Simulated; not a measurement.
Au(CO)I (AuCIO), relaxed as a singlet with RKS PBE0-D4/def2-SVP, starting from the GFN2-xTB geometry. Force threshold 0.02 eV/Å.

In the def2 sets Au, I take a core potential; there is no spin–orbit coupling.

Start:

Cartesian coordinates in Å:
```
Au -0.235 0.163 0.517
C 0.567 -0.377 -1.079
O 1.012 -0.687 -2.072
I -1.344 0.901 2.634
```

(1) Estimate the energy that the relaxation releases and the steps that it takes.

(2) Does the start keep its bonding and symmetry?

(3) Predict the relaxed structure.

## Answers

(1) 1.3 kcal/mol, in 5 steps; 19 s on 2 threads of Intel Xeon Platinum 8375C on a shared host. No frequencies were taken in this run, so the end may be a saddle point.

(2) By distances, no bond broke or formed. The bond that changes most is Au1–C2, from 1.87 to 1.93 Å (atoms count from 1). Point group C∞v at the start, C∞v at the end, both within 0.05 Å.

(3) 
```xyz
4

Au   -0.261    0.176    0.520
C     0.568   -0.382   -1.127
O     1.054   -0.709   -2.094
I    -1.360    0.915    2.702
```
Bond lengths: 1 × Au–C 1.93 Å; 1 × C–O 1.13 Å; 1 × Au–I 2.55 Å.
